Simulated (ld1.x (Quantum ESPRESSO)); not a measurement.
# C (Z = 6): RRKJ pseudisation with PBEsol, non-relativistic reference atom.

- Element: carbon
- Generator: ld1.x (Quantum ESPRESSO) 7.5
- Type: norm-conserving RRKJ (Kleinman–Bylander form)
- Functional: PBEsol
- Relativity: non-relativistic
- Frozen core: [He]
- Valence charge: 4
- Reference configuration: 2s1 2p3
- Partial waves: 2s (bound): rc 0.95 bohr; 2p (bound): rc 2.65 bohr
- Local potential: the p channel
- Core correction: none
- rho0: 0.02

All-electron outer shells of the reference configuration (PBEsol, non-relativistic, ld1.x):

```csv
shell,level (eV),outermost node (bohr),outermost maximum (bohr)
2s,-14.09,0.38,1.22
2p,-5.67,–,1.20
```

Calculated quality:

| Property | Result |
| --- | --- |
| Cutoffs needed | 35 Ry and 70 Ry (the cutoffs (Ry, on a coarse ladder) from which the occupation-weighted sum of valence levels, in a spherical-Bessel basis at the reference potential, stays within 10 and 1 mRy of its value at 400 Ry) |
| Ghost test | no extra level below or beside the all-electron valence levels (s, p, d, f tested) (spherical-Bessel basis up to 400 Ry, 20 bohr box) |
| Largest excitation error | +2024 meV (all-electron minus pseudo) for 2s1 2p0, out of 7 test configurations |

Generation and tests took about 1.1 s on one core of a shared server CPU.
